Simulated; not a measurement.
The holmium ion Ho+, configuration [Xe] 4f11 6s1 (the NIST ground configuration).

Method: non-relativistic Kohn-Sham, LDA (Slater exchange, Perdew-Wang correlation), spin-unpolarised, spherical densities, point nucleus; relativity is left out, which matters for an element this heavy; computed with a radial shooting solver on a logarithmic mesh with Libxc functionals.

Energy parts (eV):
part                      energy
total                 -328210.68
kinetic                328077.51
electron-nucleus      -780140.44
Hartree                130706.44
exchange-correlation    -6854.19

Orbitals (lengths in bohr, moments of r in powers of bohr):
| orbital | occ. | eigenvalue (eV) | <r^4> |
|---|---|---|---|
| 1s | 2 | -51763.82 | 1.185e-06 |
| 2s | 2 | -8325.916 | 0.0001977 |
| 2p | 6 | -7943.917 | 0.0001254 |
| 3s | 2 | -1850.841 | 0.007215 |
| 3p | 6 | -1678.072 | 0.006542 |
| 3d | 10 | -1355.067 | 0.004625 |
| 4s | 2 | -359.6658 | 0.1776 |
| 4p | 6 | -290.8167 | 0.2019 |
| 4d | 10 | -167.0311 | 0.2826 |
| 5s | 2 | -49.3771 | 6.946 |
| 5p | 6 | -31.3159 | 12.47 |
| 4f | 11 | -13.7343 | 2.379 |
| 6s | 1 | -8.5615 | 425.8 |

The highest occupied level is 6s at -8.562 eV. Virial ratio -V/T = 2.00041. For comparison, the ionisation energy in NIST's Atomic Spectra Database is 11.78 eV (semi-empirical). In exact Kohn-Sham theory the highest level is minus the ionisation energy, but local and semilocal functionals leave it too shallow, through self-interaction and a potential that decays too fast; potentials with the right tail come closer. The electron density at the nucleus is 2.141e+05 e/bohr^3. The density falls to 0.001 e/bohr^3 at r = 4.48 bohr. Summed over all electrons, <r^2> = 55.72 bohr^2, which gives a Langevin (diamagnetic) susceptibility term of -44.1 x 10^-6 cm^3/mol.

Beside tabulated values, note that spin-unpolarised runs miss the spin-polarisation part of the exchange energy of open shells.

Run time: the calculation behind this took 0.13 s on one thread (processor not recorded).
